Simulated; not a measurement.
Geometry optimisation, DFT LDA, scalar-relativistic, plane waves, PAW.

Input:

```yaml
crystal:
  lattice:
    - [6.87, 0.0, 0.0]
    - [3.435, 5.949595, 0.0]
    - [0.0, 0.0, 15.58843]
  atoms:
    - { symbol: Be, position: [0.0, 0.0, 0.06415014] }
    - { symbol: Be, position: [0.33333333, 0.0, 0.06415014] }
    - { symbol: Be, position: [0.66666667, 0.0, 0.06415014] }
    - { symbol: Be, position: [1.0e-08, 0.33333331, 0.06415014] }
    - { symbol: Be, position: [0.33333335, 0.33333331, 0.06415014] }
    - { symbol: Be, position: [0.66666668, 0.33333331, 0.06415014] }
    - { symbol: Be, position: [3.0e-08, 0.66666661, 0.06415014] }
    - { symbol: Be, position: [0.33333336, 0.66666661, 0.06415014] }
    - { symbol: Be, position: [0.66666669, 0.66666661, 0.06415014] }
    - { symbol: Be, position: [-0.1111111, 0.2222222, 0.17924929] }
    - { symbol: Be, position: [0.22222223, 0.2222222, 0.17924929] }
    - { symbol: Be, position: [0.55555556, 0.2222222, 0.17924929] }
    - { symbol: Be, position: [-0.11111109, 0.55555551, 0.17924929] }
    - { symbol: Be, position: [0.22222224, 0.55555551, 0.17924929] }
    - { symbol: Be, position: [0.55555558, 0.55555551, 0.17924929] }
    - { symbol: Be, position: [-0.11111108, 0.88888882, 0.17924929] }
    - { symbol: Be, position: [0.22222226, 0.88888882, 0.17924929] }
    - { symbol: Be, position: [0.55555559, 0.88888882, 0.17924929] }
    - { symbol: Be, position: [0.0, 0.0, 0.29434844] }
    - { symbol: Be, position: [0.33333333, 0.0, 0.29434844] }
    - { symbol: Be, position: [0.66666667, 0.0, 0.29434844] }
    - { symbol: Be, position: [1.0e-08, 0.33333331, 0.29434844] }
    - { symbol: Be, position: [0.33333335, 0.33333331, 0.29434844] }
    - { symbol: Be, position: [0.66666668, 0.33333331, 0.29434844] }
    - { symbol: Be, position: [3.0e-08, 0.66666661, 0.29434844] }
    - { symbol: Be, position: [0.33333336, 0.66666661, 0.29434844] }
    - { symbol: Be, position: [0.66666669, 0.66666661, 0.29434844] }
    - { symbol: P, position: [0.11111114, 0.77777772, 0.39763017] }
basis:
  ecutwfc: 420.0
kpoints:
  mp_grid: { grid: [4, 4, 1] }
hamiltonian:
  xc: lda
scf:
  occupations: { method: fermi_dirac, width: 0.05 }
  lower_state_search: "off"
relax:
  f_tol: 0.03
  max_steps: 60
  adjacent_minimum: "off"
  constraints: [{ sites: [0, 1, 2, 3, 4, 5, 6, 7, 8] }]
```

Run as:

```bash
$ dft run input.yaml --threads 2 --pin off --max-ram 5120MiB --backend cpu --events-out ev --progress --plain --runs-dir out
```

Problem. Where does it end, and by what steps?

Solution. The run converged. The force dipped under the threshold on the way, but the program's further checks kept it going. Limits of this set-up: coarse k mesh, thin slab, slab without dipole correction, odd electron count without spin. After 3 steps the energy has fallen by 0.094 eV; Be19 moved furthest, 0.10 Å.

```
step  energy less start (eV)  largest force component (eV/Å)  accepted
   0                  0.0000                           0.343       yes
   1                 -0.0673                           0.209       yes
   2                 -0.0943                           0.026       yes
   3                 -0.0943                           0.025       yes
```

```xyz
28
Lattice="6.8700 0.0000 0.0000 3.4350 5.9496 0.0000 0.0000 0.0000 15.5884" Properties=species:S:1:pos:R:3
Be 0.000 0.000 1.000
Be 2.290 0.000 1.000
Be 4.580 0.000 1.000
Be 1.145 1.983 1.000
Be 3.435 1.983 1.000
Be 5.725 1.983 1.000
Be 2.290 3.966 1.000
Be 4.580 3.966 1.000
Be 6.870 3.966 1.000
Be 0.000 1.310 2.774
Be 2.276 1.330 2.802
Be 4.594 1.330 2.802
Be 1.156 3.311 2.774
Be 3.435 3.309 2.740
Be 5.714 3.311 2.774
Be 2.293 5.287 2.740
Be 4.577 5.287 2.740
Be 6.870 5.272 2.802
Be 0.000 0.040 4.497
Be 2.299 0.005 4.619
Be 4.571 0.005 4.619
Be 1.119 1.998 4.545
Be 3.435 1.973 4.619
Be 5.751 1.998 4.545
Be 2.256 3.947 4.497
Be 4.614 3.947 4.497
Be 6.870 3.937 4.545
P 3.435 4.627 6.107
```

Whether the end is a true minimum wasn't checked by a vibrational analysis.

Time of the run: 14 s on 2 threads of Arm Neoverse V1, on a shared host, peak memory 0.7 GiB.
